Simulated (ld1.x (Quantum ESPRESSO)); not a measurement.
Scattering properties, RRKJ potential for vanadium (V)

```json
{"Element": "vanadium", "Generator": "ld1.x (Quantum ESPRESSO) 7.5", "Type": "norm-conserving RRKJ (Kleinman–Bylander form)", "Functional": "BLYP", "Relativity": "scalar-relativistic", "Frozen core": "[Ne]", "Valence charge": "13", "Reference configuration": "3s2 3p6 3d3 4s2 4p0", "Partial waves": "3s (bound): rc 1.15 bohr; 3p (bound): rc 1.05 bohr; 3d (bound): rc 1.65 bohr", "Local potential": "the d channel", "Core correction": "Bessel-smoothed model core inside 0.95 bohr", "rho0": "0.01"}
```

Occupied shells without a wave of their own: 4s. They enter only through the test configuration that unscreens the potential, and ld1.x also counts them in the model core charge.

The phase is arctan(r·u′/u) with u = r·R(r), unwrapped; energies in Ry, scanned from -7 to 5 Ry. A pole is an energy at which the radial function vanishes at the test radius. The pseudo phase is shifted by a multiple of π to meet the all-electron one at the reference energy, and phase errors are pseudo minus all-electron; the curves can meet again beyond the range given. Levels narrower than the energy grid can be missing from the lists of poles.

Task: For each channel, where are the poles, and over which energies does the pseudopotential scatter like the atom?

Result:

```
channel  radius (bohr)  reference energy (Ry)  poles, all-electron  poles, pseudo  unbroken range about the reference energy with phases within 0.05 rad  phase error 1 Ry above the reference energy (rad)
      s           1.79                  -5.14                -4.72          -4.72                                                              below 2.5                                             +0.003
      p           1.79                  -3.22                -2.62          -2.62                                                              below 1.4                                             +0.004
      d           1.79                  -0.37                 0.66           0.70                                                              below 2.5                                             +0.011
```

ld1.x takes every shell without a wave as core, so the model core holds the 4s electrons as well and exchange and correlation see them twice. This cancels in the reference configuration, but the file is broken for other ones, and its errors say nothing about a proper core correction.

Phases in the s channel:

```
E (Ry)  all-electron  pseudo
 -7.00         1.255   1.258
 -6.48         1.190   1.194
 -5.96         1.014   1.021
 -5.44        -0.301  -0.292
 -4.92        -1.483  -1.483
 -4.40        -1.651  -1.649
 -3.88        -1.720  -1.716
 -3.36        -1.764  -1.760
 -2.84        -1.801  -1.794
 -2.32        -1.835  -1.828
 -1.80        -1.873  -1.863
 -1.28        -1.915  -1.903
 -0.76        -1.968  -1.952
 -0.24        -2.038  -2.016
  0.28        -2.135  -2.106
  0.80        -2.281  -2.243
  1.32        -2.516  -2.470
  1.84        -2.896  -2.865
  2.36        -3.397  -3.432
  2.88        -3.832  -3.921
  3.40        -4.112  -4.216
  3.92        -4.283  -4.391
  4.44        -4.393  -4.505
  4.96        -4.469  -4.589
```

Timing: the run behind this took 2.1 s of wall time on one thread (processor not recorded).
